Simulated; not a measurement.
Reaction (formal hydrolysis of a Ga–C bond): `B[CH]([GaH2])CO` + H₂O → `[OH][GaH2]` + `BCCO`

Gas-phase electronic energies from the program, PBE0-D4/def2-TZVP geometries. CBS: MP2 limit from def2 TZ/QZ plus the TZ coupled-cluster correction, frozen cores. This one scheme is used for every species. For Ga outer-core shells are correlated without core-valence functions, which leaves a few kJ/mol of doubt a bond. Scalar relativity is left out up to krypton. One conformer a species, not always the lowest. Close contacts that the SMILES don't draw, and that count in the energies: O···Ga 2.13 Å in `B[CH]([GaH2])CO`.

```json
{"species": "`B[CH]([GaH2])CO`", "CCSD(T)/CBS(def2) energy (Eh)": "-2104.80838"}
{"species": "H₂O", "CCSD(T)/CBS(def2) energy (Eh)": "-76.37941"}
{"species": "`[OH][GaH2]`", "CCSD(T)/CBS(def2) energy (Eh)": "-2000.92981"}
{"species": "`BCCO`", "CCSD(T)/CBS(def2) energy (Eh)": "-180.25388"}
```

(1) Work out ΔE.

Largest T1 diagnostic among the species: 0.015.

## Answers

(1) ΔE = (-2000.92981) + (-180.25388) − (-2104.80838) − (-76.37941) = 0.00410 Eh = +10.8 kJ/mol.

The D4 term adds +14.4 kJ/mol with B3LYP and +7.7 kJ/mol with PBE0; it sums over pairs of atoms, weighted by their polarisabilities, and B3LYP, whose exchange is more repulsive, gets the larger term. In def2-TZVPP, CCSD(T) changes the Hartree–Fock value by +46.4 kJ/mol (the triples alone add +6.9 kJ/mol) and MP2 changes it by +50.7 kJ/mol.

B3LYP here is the variant with VWN-RPA as its local correlation; programs differ in this.

Wall-clock times of runs on species here (3 to 13 atoms): PBE0-D4/def2-TZVPP single point (4 runs), 0.2 to 2.4 s each on 2 threads, plus one NVIDIA H100 GPU for one of the runs; PBE0-D4/def2-TZVP vibrational analysis (3 runs), 0.8 to 75 s each on 2 threads. They ran on AMD EPYC 7R13 or Intel Xeon 6975P-C (where recorded). Some hosts and some GPUs were shared with other jobs. The program was a development build.
